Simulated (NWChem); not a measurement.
```
           SMILES   formula       geometry optimised at
-  --------------  --------  --------------------------
A  C[N](C)[Be][I]  C2H6BeIN               PBE0/def2-SVP
B    O[Si](F)(S)O  SiH3SO2F  B3LYP/6-31G* (spherical d)
C  [Sr]([Br])[Br]     SrBr2         PBE-D3(BJ)/def2-SVP
D    C[Si](C)(C)C   C4H12Si               PBE0/def2-SVP
```

Rank by dipole moment, lowest first, as NWChem gives it at B3LYP/def2-TZVP; def2 core potentials past Kr. Flexible species stand in one conformer each, which need not be the lowest.

D (0.00 D), B (1.19 D), A (1.95 D), C (3.94 D)
